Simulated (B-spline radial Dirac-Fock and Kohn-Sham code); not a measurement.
## Auger decay of the 3s hole in At⁺

System: astatine as At⁺ in the configuration [Xe] 4f14 5d10 6s2 6p4.

Method: a relativistic independent-particle model: LDA orbitals of the hole state, radiative multipoles to third order, Auger rates from the Coulomb interaction with a continuum orbital, Dirac-Fock energies. Computed with a radial finite-basis atomic code. Kinetic energies are configuration averages from the vacuum level; the two-hole energies are estimated from single-hole states.

| transition | kinetic energy (eV) | width (meV) | share (%) |
| --- | --- | --- | --- |
| M1-M2N6 | 57.48 | 314 | 1.7 |
| M1-M2N7 | 63.30 | 392 | 2.1 |
| M1-M2O1 | 79.35 | 266 | 1.4 |
| M1-M3N3 | 89.79 | 1100 | 5.8 |
| M1-M2O2 | 132.5 | 262 | 1.4 |
| M1-M2O3 | – | 335 | 1.8 |
| M1-M4N1 | 310.4 | 508 | 2.7 |
| M1-M3N4 | 315.3 | 308 | 1.6 |
| M1-M3N5 | 343.8 | 578 | 3.0 |
| M1-M5N1 | 431.7 | 705 | 3.7 |
| M1-M3N6 | 641.7 | 3860 | 20.3 |
| M1-M3N7 | 649.0 | 4750 | 25.0 |
| M1-M4N5 | 855.3 | 225 | 1.2 |
| M1-M5N4 | 948.2 | 255 | 1.3 |
| M1-M5N5 | 977.6 | 354 | 1.9 |
| M1-M5N7 | 1283.3 | 338 | 1.8 |

A dash stands for an energy that rests on an unreliable hole state.

Coster-Kronig rates are the weakest part of this model and often come out 1.5 to 2.5 times too large. The listed channels hold 77 % of the non-radiative rate. Summed by principal shells, of 19.0 eV in all: MMN 78.8 %, MMO 12.8 %, MNN 5.9 %, MNO 1.3 %, MMP 1.0 %.
